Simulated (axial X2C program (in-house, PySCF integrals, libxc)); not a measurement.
# Low determinants of Cm⁺

Computed with an axial X2C code built on PySCF integrals, basis dyall-cv3z (cores contracted in-house), spin-free (one-electron X2C) and two-component (2c, atomic mean-field Coulomb and Gaunt terms). Energies in eV from the lowest row of each column (rows without correlated energies are left out; n/a marks j-coupled starts, which PBE0 does not hold); electrons by l are Mulliken totals of the Hartree–Fock solution, and PBE0 can relax to another configuration under the same block occupation. Coupled cluster uses truncated natural virtuals with an MP2 remainder. Frozen shells in the correlated columns: 5 s, 4 p, 3 d, 1 f.

The low spin-free determinants:

```
 electrons by l  M_S, M_L    HF   MP2  CCSD(T)  PBE0
s14 p30 d30 f21    7/2, 0  0.01  0.00     0.00  0.00
s13 p30 d31 f21    9/2, 0  0.00  0.85     0.85  0.41
s13 p30 d31 f21    9/2, 2  0.02  0.84     0.85  0.51
s13 p30 d31 f21    9/2, 1  0.04  0.85     0.85  0.44
s13 p30 d30 f22    7/2, 0  2.58  0.89     1.30  0.20
s13 p30 d30 f22    7/2, 3  2.60  0.90     1.31  0.42
s13 p30 d30 f22    7/2, 1  2.63  0.92     1.32  0.24
s13 p30 d30 f22    7/2, 2  2.68  0.94     1.34  0.25
```

And the two-component ones:

| electrons by l | 2M_J | HF | MP2 | CCSD(T) | PBE0 |
| --- | --- | --- | --- | --- | --- |
| s14 p30 d30 f21 | 7 | 0.14 | 0.00 | 0.00 | 0.05 |
| s13 p30 d31 f21 | 5 | 0.00 | 0.58 | 0.61 | n/a |
| s13 p30 d30 f22 | 13 | 2.31 | 0.48 | 0.91 | 0.00 |
| s13 p30 d31 f21 | 11 | 0.27 | 0.94 | 0.93 | 0.58 |
| s13 p30 d30 f22 | 11 | 2.56 | 0.70 | 1.11 | 0.01 |
| s13 p30 d31 f21 | 13 | 0.38 | 1.12 | 1.12 | n/a |
| s13 p30 d30 f22 | 9 | 2.67 | 0.82 | 1.22 | 0.17 |
| s13 p30 d30 f22 | 7 | 2.75 | 0.93 | 1.32 | 0.28 |

Tabulated ground level (NIST Atomic Spectra Database): J = 7/2; in such heavy atoms levels mix terms and configurations.

Spin-free rows of one term, and 2c rows of one J level, should be degenerate; broken spherical symmetry, the missing current term of PBE0 and determinants that mix terms or J levels spread them. The search is wide but not exhaustive and can miss a configuration; gaps between s and d configurations can be off by some tenths of an eV with this basis and core.

The run took 8 min on 1 thread of Arm Neoverse V2 (shared host).
